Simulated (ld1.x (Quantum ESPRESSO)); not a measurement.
**PW91 ultrasoft dataset for Sm (Z = 62), fully relativistic all-electron reference.**

samarium (Sm), ultrasoft, made with ld1.x (Quantum ESPRESSO) 7.5 (PW91, fully relativistic). Core [Kr] 4d10 5s2, reference 4f6 5p6 5d1 6s1 6p0. Waves: 6s (bound): rcut 2.55, rcutus 3.55 bohr; 6s channel at 0.25 Ry: rcut 2.55, rcutus 3.55 bohr; 5p (bound): rcut 3.05, rcutus 3.30 bohr; 6p (bound, empty): rcut 3.05, rcutus 3.30 bohr; 5d (bound): rcut 2.95, rcutus 4.10 bohr; 5d channel at 0.55 Ry: rcut 2.95, rcutus 4.10 bohr; 4f (bound): rcut 1.50, rcutus 1.65 bohr; 4f channel at 0.45 Ry: rcut 1.50, rcutus 1.65 bohr. Local part: all-electron potential smoothed inside 1.60 bohr (lloc = -1). Core correction: none. Augmentation charge: built from norm-conserving waves at rcut, not smoothed further.

Open shells are filled in proportion to 2j + 1 (rel_dist='average').

All-electron outer shells of the reference configuration (PW91, scalar-relativistic, ld1.x):

```csv
shell,level (eV),outermost node (bohr),outermost maximum (bohr)
4d,-127.85,0.28,0.59
5s,-42.22,0.69,1.27
5p,-22.24,0.73,1.43
6s,-3.25,1.71,3.75
4f,-1.52,–,0.61
5d,-1.16,0.84,2.25
6p,-1.08,2.08,5.26
```

Q: Is a potential produced?

A: No. ld1.x (Quantum ESPRESSO) 7.5 stopped with "run_pseudo: Errors in PS-KS equation": the pseudo-atom solver did not find the valence states with the expected number of nodes, which is the usual sign of a ghost state. Before that it printed "Warning: n=1, l=0 expected 0 nodes, found 1".

The calculation behind this lasted 1.7 s of wall time on one thread (processor not recorded).
